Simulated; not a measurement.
Compare A (`CC1=C[SiH]1F`) with its isomer B (`C#CC(F)[SiH3]`).

Isolated molecules relaxed with PBE0-D4/def2-TZVP; ΔE leaves out vibrations. CCSD(T)/CBS adds triple-zeta CCSD(T) − MP2 to the extrapolated MP2 energy (def2 sets, frozen cores). DFT in def2-TZVPP. B3LYP here is the variant with VWN-RPA as its local correlation; programs differ in this.

A:

Z-matrix (Å, degrees):
```
C
C 1 1.478
H 1 1.093 2 110.5
H 1 1.093 2 110.1 3 117.4
H 1 1.093 2 112.0 3 -121.6
C 2 1.350 1 135.9 3 123.9
Si 2 1.788 1 156.9 3 -59.6
H 6 1.085 2 133.4 1 -0.1
F 7 1.598 2 122.5 1 -72.2
H 7 1.474 2 126.1 1 75.6
```

B:

```xyz
10

C     0.729    1.031    2.008
C     0.466    0.879    0.846
C     0.137    0.622   -0.537
F    -0.840    1.508   -0.994
Si   -0.508   -1.167   -0.756
H     0.967    1.179    3.035
H     1.026    0.769   -1.161
H    -1.701   -1.354    0.102
H    -0.853   -1.371   -2.185
H     0.578   -2.096   -0.356
```

(1) Which is lower in electronic energy at CCSD(T)/CBS, and by how much? (An estimate is asked.)

(2) Give E(B) − E(A) in kcal/mol with B3LYP-D4, BLYP-D4, HF/def2-TZVPP, CCSD(T)/def2-SVP, LDA (SPW92), PBE0-D4, PBE-D4. (An estimate is asked.)

(3) Does the order hold for the free energy at 298.15 K (harmonic terms from PBE0-D4)? (Best estimate.)

Largest T1 diagnostic: 0.013.

Results:

(1) Computed: A, by 62.4 kcal/mol.

(2) The program gave: B3LYP-D4 59.6, BLYP-D4 56.5, HF/def2-TZVPP 59.1, CCSD(T)/def2-SVP 55.4, LDA (SPW92) 65.6, PBE0-D4 65.0, PBE-D4 62.1. None reverses the order clearly.

(3) Computed: Yes: G(B) − G(A) = +57.6 kcal/mol.

Leaving LDA and LC-ωPBE aside and taking each functional with its dispersion term where it has one, the values, not all of them listed here, spread over 10.6 kcal/mol, from BLYP-D4 to B97M-V. LDA lies +3.6 kcal/mol from PBE without D4. At CCSD(T), def2-SVP lies −6.9 kcal/mol from the extrapolated value and def2-TZVPP −1.6 kcal/mol.

Wall times of runs on species here (10 atoms): BLYP-D4/def2-TZVPP single point (2 runs), 1.4 to 1.8 s each; LC-wPBE/def2-TZVPP single point (2 runs), 1.9 to 2.2 s each; CCSD(T)/def2-SVP single point (2 runs), 2.8 to 3.4 s each; B3LYP-D4/def2-TZVPP single point (2 runs), 3.3 to 3.8 s each; PBE0-D4/def2-TZVP relaxation (2 runs), 16 to 26 s each; PBE0-D4/def2-TZVP vibrational analysis (2 runs), 86 s to 1.9 min each. They ran on 4 threads of Arm Neoverse V1 or Intel Xeon Platinum 8488C. The hosts were shared with other jobs. The program was a development build.
